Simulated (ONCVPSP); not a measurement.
## Building the ONCV potential for lithium (PBE, scalar-relativistic).

ONCVPSP 4.0.1 input, shortened (lines: element, Z, core and valence counts, functional; n l f; lmax; l rc ep ncon nbas qcut; lloc lpopt rc5 dvloc0; l nproj debl; icmod fcfact rcfact), PBE, scalar-relativistic:

```
  Li 3.00    1    1        4      upf
    1    0    2.00
    2    0    0.50
    2
    0    2.80    0.00    4    8    2.10
    1    2.40    0.11    4    8    3.40
    2    2.20    0.40    3    7    4.90
    4    5    1.55    0.00
    0    1    3.30
    1    2    3.50
    2    2    1.80
    0    0.00    0.00
```

In the p channel the program set the typed energies aside and used 0.050, 3.550 Ha.

All-electron outer shells of the reference configuration (PBE, scalar-relativistic, ld1.x):

```tsv
shell	level (eV)	outermost node (bohr)	outermost maximum (bohr)
1s	-55.76	–	0.36
2s	-5.34	0.83	2.90
```

**Question.** Does the generator finish with these settings?

**Answer.** Yes, a potential is produced and its reference levels are reproduced.

**Question.** Estimate the cutoffs (Ha) at which the residual kinetic energy of the hardest occupied pseudo-wave falls to 1 and 0.1 mHa per electron.

**Answer.** 1.9 Ha and 7.5 Ha. The cutoffs count occupied waves only; projector 2 of the p channel, the hardest unoccupied one, needs 41 Ha at the loose tolerance.

**Question.** What does a ghost test show?

**Answer.** No bound ghost flagged; no localised positive-energy state flagged.

Its largest configuration-test error is +6.0 meV (2s1). 1 of 2 tests not solved or not reliable.

The ONCVPSP run behind this needed 1.7 s of wall time on one thread (processor not recorded).
